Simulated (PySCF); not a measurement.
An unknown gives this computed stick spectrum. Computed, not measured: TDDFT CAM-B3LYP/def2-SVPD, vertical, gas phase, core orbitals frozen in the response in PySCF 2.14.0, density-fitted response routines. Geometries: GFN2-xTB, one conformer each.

```tsv
state	λ (nm)	f
S1	232.7	0.037
S2	225.0	0.117
S3	205.0	0.015
S4	194.1	0.0057
S5	185.4	0.027
S6	183.5	0.0031
S7	176.5	0.014
S8	171.5	0.013
```

Orbital energies (eV): HOMO-3 -10.44, HOMO-2 -9.87, HOMO-1 -9.78, HOMO -7.61, LUMO 0.56, LUMO+1 0.97, LUMO+2 1.17.

Question: Which candidate is it? All have the formula C3H10OSSi2.
A. `COC[Si@H]1CS[SiH2]1`
B. `[SiH3]O[SiH2]C(=C)SC`
C. `C=COC[SiH2]S[SiH3]`
D. `C[Si@@H]1C[SiH2]OCS1`
E. `O=[SH]/C=C\C([SiH3])[SiH3]`

Answer: B. Its S1 lies at 5.33 eV; the nearest of the others has S1 at 5.06 eV. S1 is HOMO→LUMO (55%), HOMO→LUMO+1 (30%). Löwdin shares by element: HOMO sulfur 50%, carbon 41%; LUMO carbon 42% or more, silicon 14% or more, sulfur 9% (atoms not listed hold the other 34%). At the same level the other candidates give, for their lowest levels:
- `C=COC[SiH2]S[SiH3]`: 207 nm (f 0.016); 194 nm (f 0.004); 186 nm (f 0.018); 184 nm (f 0.051); 177 nm (f 0.093); T1 4.50 eV; HOMO -8.45, LUMO 0.70 eV
- `C[Si@@H]1C[SiH2]OCS1`: 215 nm (f 0.005); 189 nm (f 0.015); 184 nm (f 0.019); 178 nm (f 0.021); 175 nm (f 0.012); T1 5.39 eV; HOMO -8.18, LUMO 0.93 eV
- `O=[SH]/C=C\C([SiH3])[SiH3]`: 245 nm (f 0.033); 214 nm (f 0.043); 211 nm (f 0.085); 202 nm (f 0.073); 197 nm (f 0.015); T1 3.94 eV; HOMO -8.24, LUMO 0.06 eV
- `COC[Si@H]1CS[SiH2]1`: 247 nm (f 0.000); 236 nm (f 0.008); 213 nm (f 0.010); 206 nm (f 0.017); 195 nm (f 0.073); T1 4.67 eV; HOMO -7.91, LUMO 0.47 eV

Conformer computed: `[CH2:1]=[C:2]([SiH2:3][O:4][SiH3:5])[S:6][CH3:7]`: C1–C2–Si3–O4 -116°, C2–Si3–O4–Si5 -39°, C1–C2–S6–C7 1°.
Triplets come from the Tamm–Dancoff approximation.

Time and hardware: 5 timed runs behind this (TDDFT CAM-B3LYP/def2-SVPD; inputs of 17 atoms) needed 95 s to 2.5 min of wall time each (median 2 min), on one thread of various Arm Neoverse and Intel Xeon processors. The hosts were shared, so the times are rough.
